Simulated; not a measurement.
Species: the dubnium ion Db4+. Configuration: [Rn] 5f14 6d1.

Method: Dirac Kohn-Sham, XLYP, spin-unpolarised, spherical densities, finite nucleus; open shells fill j = l - 1/2 first; Fermi nuclear charge, rms radius 5.96 fm (estimated from 0.836 A^(1/3) + 0.57 fm); computed with a radial shooting solver on a logarithmic mesh with Libxc functionals.

Energy parts (eV):
part                       energy
total                 -1080825.07
kinetic                1445663.48
electron-nucleus      -2899516.16
Hartree                 389881.93
exchange-correlation    -16854.31

Orbitals (lengths in bohr, moments of r in powers of bohr):
orbital  occ.  eigenvalue (eV)   <1/r>  small-component weight
1s1/2       2        -161135.1   159.1                1.75e-01
2s1/2       2        -31779.61   41.68                4.24e-02
2p1/2       2        -30859.97   41.91                4.28e-02
2p3/2       4        -23286.14   26.61                3.39e-02
3s1/2       2        -8377.720   14.85                1.48e-02
3p1/2       2        -7939.408   14.82                1.49e-02
3p3/2       4        -6135.493   10.75                1.22e-02
3d3/2       4        -5447.887   10.65                1.21e-02
3d5/2       6        -5115.874   9.962                1.15e-02
4s1/2       2        -2324.566   6.358                5.65e-03
4p1/2       2        -2115.673   6.263                5.57e-03
4p3/2       4        -1615.416   4.873                4.54e-03
4d3/2       4        -1287.811   4.703                4.32e-03
4d5/2       6        -1201.892   4.459                4.09e-03
4f5/2       6        -770.3988   4.233                3.74e-03
4f7/2       8        -745.8628   4.142                3.65e-03
5s1/2       2        -586.4738   2.912                2.04e-03
5p1/2       2        -497.0464   2.804                1.94e-03
5p3/2       4        -361.7210   2.264                1.53e-03
5d3/2       4        -231.1693   2.049                1.30e-03
5d5/2       6        -211.4563   1.948                1.21e-03
5f5/2       6         -64.0637   1.491                7.51e-04
5f7/2       8         -60.7050   1.448                7.15e-04
6s1/2       2        -122.2774   1.232                5.25e-04
6p1/2       2         -93.6859   1.115                4.38e-04
6p3/2       4         -70.3718  0.8903                3.03e-04
6d3/2       1         -39.0735  0.6558                1.64e-04
6d5/2       0         -37.2380  0.6222                1.48e-04
6f5/2       0         -17.1971  0.3346                4.54e-05
6f7/2       0         -17.0692  0.3322                4.57e-05
7s1/2       0         -38.0023  0.5039                1.07e-04
7p1/2       0         -30.9663  0.4448                8.60e-05
7p3/2       0         -26.7782  0.3893                7.15e-05

The highest occupied level is 6d3/2 at -39.074 eV. For comparison, the ionisation energy in NIST's Atomic Spectra Database is 43 eV (theoretical). In exact Kohn-Sham theory the highest level is minus the ionisation energy, but local and semilocal functionals leave it too shallow, through self-interaction and a potential that decays too fast; potentials with the right tail come closer. The density falls to 0.001 e/bohr^3 at r = 3.27 bohr. Summed over all electrons, <r^2> = 44.47 bohr^2, which gives a Langevin (diamagnetic) susceptibility term of -35.2 x 10^-6 cm^3/mol.

Beside tabulated values, note that spin-unpolarised runs miss the spin-polarisation part of the exchange energy of open shells.

The calculation behind this took 0.24 s of wall time on one thread (processor not recorded).
